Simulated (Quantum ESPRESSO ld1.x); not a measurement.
All-electron atom: the protactinium ion Pa2+ in [Rn] 5f2 6d1. Calculated with ld1.x of Quantum ESPRESSO 7.5: Dirac Kohn-Sham, exchange-only B88, spin-unpolarised, spherical densities, point nucleus; open shells fill j = l - 1/2 first.

X-ray form factor f0, the Fourier transform of the density (f0(0) = 89):

sin(theta)/lambda (1/angstrom),f0 (electrons)
0.05,87.875
0.1,84.857
0.15,80.731
0.2,76.237
0.25,71.846
0.3,67.777
0.4,60.735
0.5,54.838
0.6,49.724
0.8,41.325
1,34.933
1.25,28.775
1.5,23.913
2,17.447

The calculation behind this took 1.1 s of wall time on one thread (processor not recorded).
